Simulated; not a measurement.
Input:

Input:
```yaml
crystal:
  periodic: [false, false, false]
  atoms:
    - {symbol: C, position_ang: [-0.00000000, -0.00000000, -0.76527862]}
    - {symbol: F, position_ang: [0.00000000, 0.00000000, 0.51018575]}
basis:
  gaussian:
    orbitals: def2-TZVPD
hamiltonian:
  xc: {name: revPBE}
magnetization: {spin_polarized: true, initial_magnetization: 1}
output: {forces: true}
```

Q: Which total energy does the run end on?

A: -137.80116 Eh (revPBE/def2-TZVPD). The basis has 77 functions.
